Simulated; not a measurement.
W(C2H4)(CO)5 (C7H4O5W). Total charge 0; singlet. Geometry r2SCAN-D4/def2-SVP, basis def2-TZVP.

```tsv
atom	x (Å)	y (Å)	z (Å)
W1	-0.327	-0.375	-0.206
C2	1.560	1.131	0.190
C3	0.637	1.386	1.193
H4	2.432	0.500	0.385
H5	1.628	1.788	-0.682
H6	-0.034	2.247	1.124
H7	0.770	0.959	2.191
C8	-1.554	-1.779	-0.978
O9	-2.255	-2.583	-1.419
C10	-1.189	1.089	-1.377
O11	-1.669	1.908	-2.030
C12	0.592	-1.773	1.001
O13	1.106	-2.552	1.675
C14	-1.774	-0.072	1.242
O15	-2.592	0.078	2.036
C16	0.980	-0.837	-1.742
O17	1.690	-1.112	-2.604
```

```csv
run,HOMO (eV),LUMO (eV)
A,-8.30,1.70
B,-5.91,-2.54
C,-6.60,-1.79
D,-5.75,-2.64
E,-6.24,-2.22
F,-7.60,-0.75
```

In the def2 sets W takes a core potential; there is no spin–orbit coupling. Single mean-field runs in def2-TZVP are fitted with def2-universal-jkfit.

**Question.** The runs used CAM-B3LYP, HF, PBE, PBE0, r2SCAN, r2SCANh. Estimate which is which.

**Answer.** A HF (100 % exact exchange); B r2SCAN (0 % exact exchange); C PBE0 (25 % exact exchange); D PBE (0 % exact exchange); E r2SCANh (10 % exact exchange); F CAM-B3LYP (range-separated). Exact exchange lowers occupied and raises empty levels; among semilocal functionals meta-GGAs tend to open the gap a little, and such runs are hard to tell apart. The gap grows from 3.11 eV (PBE) to 10.00 eV (HF).

Run times: 6 timed runs behind this (inputs of 17 atoms) took 3.4 to 5.5 s of wall time each (median 3.8 s), on one NVIDIA H100 GPU, with 2 threads of AMD EPYC 7R13. Of these: r2SCAN-D4/def2-TZVP single point, 4.6 s. The hosts and some GPUs were shared, so the times are rough. The program was a development build.
